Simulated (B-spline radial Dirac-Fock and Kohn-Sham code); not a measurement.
Elastic scattering of 100 eV electrons by the free flerovium atom

These are calculated numbers from an atomic code on a B-spline grid; the model is relativistic (Dirac) partial waves in the static field of the Dirac-Fock atom with Furness-McCarthy exchange, without polarisation or absorption potentials. Below a few hundred eV the neglected polarisation potential matters, most of all at small angles.

```tsv
θ (°)	dσ/dΩ (a₀²/sr)	Sherman function
0	108	0.000
1	108	0.001
2	106	0.002
3	104	0.002
5	97.1	0.004
7	88.1	0.007
10	73.3	0.013
15	51.0	0.029
20	33.5	0.055
25	20.1	0.092
30	10.2	0.153
40	1.02	0.470
50	1.05	-0.436
60	1.81	-0.406
70	0.733	-0.614
80	0.0806	0.155
90	0.481	0.619
100	0.493	0.520
110	0.190	-0.033
120	0.749	-0.316
130	1.46	-0.178
140	0.787	-0.156
150	0.0217	0.286
160	2.22	0.016
170	6.96	0.002
180	9.52	0.000
```

Question: What integrated cross sections go with this distribution?

Answer: The total elastic cross section is 44.2 a₀², the first transport cross section 13.7 a₀² and the second, weighted with (3/2) sin²θ, 13.5 a₀². The mean deflection is ⟨1 − cos θ⟩ = 0.310, and 13 % of the collisions scatter beyond 90°.

On this grid of angles the cross section has minima near 40°, 80°, 110°, 150°, from interference among the few low partial waves with large phase shifts.

Phase shifts modulo π (rad) for κ = −1 to −5: 1.525, -1.424, -1.236, 1.424, -1.090.
